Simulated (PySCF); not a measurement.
# `CC(C)[P@@](C)(=O)O`, C4H11O2P

Geometry:
```
atom   x (Å)   y (Å)   z (Å)
  C1  -1.283  -1.174  -0.228
  C2  -0.749  -0.030   0.618
  C3  -1.373   1.310   0.261
  P4   1.088   0.117   0.503
  C5   1.572   0.201  -1.262
  O6   1.673   1.159   1.357
  O7   1.610  -1.352   0.944
  H8  -1.191  -0.943  -1.287
  H9  -0.730  -2.087  -0.020
 H10  -2.336  -1.347  -0.009
 H11  -0.932  -0.239   1.679
 H12  -2.438   1.311   0.489
 H13  -0.890   2.102   0.829
 H14  -1.248   1.521  -0.800
 H15   1.288  -0.703  -1.789
 H16   2.653   0.321  -1.288
 H17   1.111   1.070  -1.723
 H18   2.167  -1.232   1.716
```

Method used: PySCF, GIAO HSE06/def2-SVP magnetisability, rotational g tensor and spin-rotation constants, non-relativistic, gas phase. Geometry: GFN2-xTB.

Task: Give the nuclear spin-rotation constants along the inertial axes (H = +C I·J) beside the isotropic shieldings.

Result: Rotational constants 2.7659, 1.8148, 1.6034 GHz. A star marks the isotopologue with that one atom substituted, in its own axes.
| atom | isotope | Caa (kHz) | Cbb (kHz) | Ccc (kHz) | mean (kHz) | σ (ppm) |
| --- | --- | --- | --- | --- | --- | --- |
| P4 | 31P | 4.346 | 2.489 | 2.627 | 3.154 | 339.8 |
| H8 | 1H | -0.318 | -0.215 | 0.028 | -0.168 | 31.3 |
| H9 | 1H | -0.192 | -0.043 | -0.164 | -0.133 | 30.3 |
| H10 | 1H | 0.022 | -0.205 | -0.157 | -0.114 | 30.6 |
| H11 | 1H | -0.278 | -0.238 | 0.055 | -0.153 | 30.2 |
| H12 | 1H | 0.031 | -0.206 | -0.163 | -0.113 | 30.7 |
| H13 | 1H | -0.213 | -0.017 | -0.168 | -0.133 | 30.1 |
| H14 | 1H | -0.315 | -0.216 | 0.029 | -0.167 | 31.3 |
| H15 | 1H | -0.306 | -0.003 | -0.157 | -0.155 | 30.6 |
| H16 | 1H | 0.038 | -0.237 | -0.152 | -0.117 | 30.7 |
| H17 | 1H | -0.251 | -0.112 | -0.096 | -0.153 | 30.7 |
| H18 | 1H | -0.153 | -0.216 | -0.111 | -0.160 | 30.3 |
| C1 | 13C* | 0.376 | 0.200 | 0.203 | 0.260 | 178.9 |
| C2 | 13C* | 0.394 | 0.309 | 0.240 | 0.314 | 159.7 |
| C3 | 13C* | 0.374 | 0.201 | 0.199 | 0.258 | 179.5 |
| C5 | 13C* | 0.336 | 0.216 | 0.174 | 0.242 | 184.1 |
| O6 | 17O* | -0.421 | -0.334 | -0.196 | -0.317 | 210.3 |
| O7 | 17O* | -0.418 | -0.152 | -0.204 | -0.258 | 247.8 |

For the geometry as given, no vibrational averaging.

Cost: the PySCF run behind this (18 atoms in its input) needed 35 s of wall time on one thread of Arm Neoverse V1, with a peak memory of 0.85 GiB. The host was shared, so the time is rough.
